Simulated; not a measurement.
Mulliken charges of C₂H₅BS, SMILES `BSC=C` from PBE/def2-TZVPP (PBE0-D4/def2-TZVP geometry).

| atom | x (Å) | y (Å) | z (Å) | charge (e) |
| --- | --- | --- | --- | --- |
| B1 | -0.339 | 2.058 | 0.257 | -0.091 |
| S2 | 0.045 | 0.541 | 1.053 | -0.015 |
| C3 | 0.101 | -0.644 | -0.242 | -0.035 |
| C4 | 0.361 | -1.924 | -0.021 | -0.203 |
| H5 | -0.499 | 2.104 | -0.924 | 0.015 |
| H6 | -0.427 | 3.011 | 0.966 | 0.027 |
| H7 | -0.093 | -0.254 | -1.236 | 0.103 |
| H8 | 0.553 | -2.308 | 0.975 | 0.092 |
| H9 | 0.388 | -2.629 | -0.843 | 0.106 |

Problem. By hand: the dipole of these point charges (1 e Å = 4.8032 D).

Solution. Σ q r = (0.017, -0.187, -0.141) e Å, of length 0.235 e Å = 1.13 D.

Problem. How does the dipole of the full density compare? (An estimate is asked.)

Solution. Computed: (0.027, -0.245, -0.144) e Å, 1.37 D; the point charges give 0.82 times that, at 7° from its direction.

Point charges leave out the atoms' own dipoles, such as those of lone pairs, and Mulliken's split depends on the basis, so the two needn't agree.

Wall-clock times of runs on this molecule (9 atoms): PBE0-D4/def2-TZVPP single point, 2.6 s; PBE0-D4/def2-TZVP relaxation, 20 s; PBE0-D4/def2-TZVP vibrational analysis, 1.8 min. They ran on 2 threads of AMD EPYC 7B13. The hosts were shared, and the program was a development build.
